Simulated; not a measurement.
A set of 12 reactions (redistribution), with CCSD(T)/CBS values in kJ/mol:

| reaction | ΔE |
| --- | --- |
| `B[SiH2][SiH2]O` + `[NH2][SnH3]` → `O[SiH2][SiH2][SnH3]` + `BN` | -209.0 |
| `CBC(O)F` + `CC[SiH2][SiH3]` → `CB[SiH2]CC` + `OC(F)[SiH3]` | 42.1 |
| `O[Si](O)(O)[O][Al]([F])[Cl]` + `BO` → `[OH][Al]([F])[Cl]` + `BO[Si](O)(O)O` | 35.2 |
| `[Cl][Ga]([Cl])[SeH]` + `N[SiH](O)Br` → `[OH][Ga]([Cl])[Cl]` + `N[SiH]([SeH])Br` | 93.6 |
| `[OH][Ga]([OH])[O][SiH3]` + `[F][Sn][Br]` → `[OH][Ga]([OH])[Br]` + `[F][Sn][O][SiH3]` | -3.2 |
| `[AlH2][SiH]([SiH3])CCl` + `N[SiH2]CS[SiH3]` → `N[SiH]([SiH3])CCl` + `[AlH2][SiH2]CS[SiH3]` | -6.1 |
| `FBOC[SiH3]` + `NCBF` → `FBBF` + `NCOC[SiH3]` | 246.2 |
| `CB(O)[SeH]` + `C[B](F)[GeH3]` → `CB(O)F` + `C[B]([GeH3])[SeH]` | -43.7 |
| `N[SiH](F)P` + `NC[O][SbH2]` → `P[O][SbH2]` + `NC[SiH](N)F` | -14.1 |
| `C=[C](F)[GaH2]` + `[SiH3]C[O][SbH2]` → `[GaH2][O][SbH2]` + `C=C(F)C[SiH3]` | -173.5 |
| `CO[SiH2][SiH2]O` + `[NH2][In]([SH])[SH]` → `O[SiH2][SiH2]S` + `C[O][In]([NH2])[SH]` | 85.5 |
| `CO[SiH2][SiH2]O` + `O[SiH](F)[SeH]` → `CO[SiH2][SeH]` + `O[SiH2][SiH](O)F` | 4.9 |

Calculated with an electronic-structure code (gas phase, PBE0-D4/def2-TZVP geometries, no zero-point term in ΔE). CCSD(T)/CBS adds triple-zeta CCSD(T) − MP2 to the extrapolated MP2 energy (def2 sets, frozen cores). This one scheme is used for every species. Functionals use def2-TZVPP. B3LYP here is the variant with VWN-RPA as its local correlation; programs differ in this. def2 core potentials past Kr. For Br, Ga, Ge, In, Sb, Se, Sn outer-core shells are correlated without core-valence functions, which leaves a few kJ/mol of doubt a bond. Scalar relativity is left out up to krypton. Each species was taken in one conformer, which may not be the lowest. Close contacts that the SMILES don't draw, and that count in the energies: Cl···Al 2.56 Å in `[AlH2][SiH]([SiH3])CCl`; S···Al 2.52 Å in `[AlH2][SiH2]CS[SiH3]`.

Task: Give the mean, mean absolute and largest difference (level minus CCSD(T)/CBS, kJ/mol) for: PBE-D4, r2SCAN-D4, PBE0-D4, B3LYP-D4, B2PLYP, HF/def2-TZVPP, MP2/def2-TZVPP, SCS-MP2/def2-TZVPP, CCSD/def2-TZVPP, CCSD(T)/def2-TZVPP, HF/def2-QZVPP, MP2/def2-QZVPP, SCS-MP2/def2-QZVPP, HF/CBS(def2). (Best estimate.)

Result: Computed: 
| level | mean | mean absolute | largest |
| --- | --- | --- | --- |
| PBE-D4 | 0.1 | 6.3 | 18.4 |
| r2SCAN-D4 | 1.4 | 2.8 | 11.1 |
| PBE0-D4 | 0.8 | 3.7 | 13.2 |
| B3LYP-D4 | 1.2 | 2.5 | -5.0 |
| B2PLYP | 1.1 | 2.2 | 6.4 |
| HF/def2-TZVPP | 4.9 | 8.9 | 30.6 |
| MP2/def2-TZVPP | -1.0 | 2.9 | -12.1 |
| SCS-MP2/def2-TZVPP | -0.3 | 2.6 | -8.2 |
| CCSD/def2-TZVPP | 1.2 | 2.2 | 8.9 |
| CCSD(T)/def2-TZVPP | 0.5 | 1.7 | 4.0 |
| HF/def2-QZVPP | 4.8 | 9.2 | 31.0 |
| MP2/def2-QZVPP | -1.3 | 2.9 | -10.9 |
| SCS-MP2/def2-QZVPP | -0.6 | 2.5 | -8.0 |
| HF/CBS(def2) | 4.8 | 9.3 | 31.1 |

The largest T1 diagnostic in the set is 0.016, for `[F][Sn][O][SiH3]` (customary mark 0.02).

CCSD(T)/CBS is a level of theory with its own doubt, and the functionals carry their triple-zeta basis error, so these figures describe this set and don't rank the functionals.

Wall-clock times of runs on species here (3 to 16 atoms): PBE-D4/def2-TZVPP single point (47 runs), 0.7 to 12 s each on 2 to 4 threads, plus one NVIDIA H100 GPU for 2 of the runs; B3LYP-D4/def2-TZVPP single point (47 runs), 0.8 to 21 s each on 2 to 4 threads, plus one NVIDIA H100 GPU for 2 of the runs; r2SCAN-D4/def2-TZVPP single point (47 runs), 1.1 to 16 s each on 2 to 4 threads, plus one NVIDIA H100 GPU for 2 of the runs; CCSD(T)/def2-QZVPP single point (4 runs), 3 to 37 s each on 2 threads, plus one NVIDIA H100 GPU for 2 of the runs; PBE0-D4/def2-TZVP relaxation (47 runs), 3.3 s to 4 min each on 2 to 4 threads, plus one NVIDIA H100 GPU for 4 of the runs; PBE0-D4/def2-TZVP vibrational analysis (35 runs), 9 s to 6.7 min each on 2 to 4 threads, plus one NVIDIA H100 GPU for one of the runs. They ran on various AMD EPYC, Arm Neoverse and Intel Xeon processors (where recorded). Some hosts and some GPUs were shared, so the times are rough. The program was a development build.
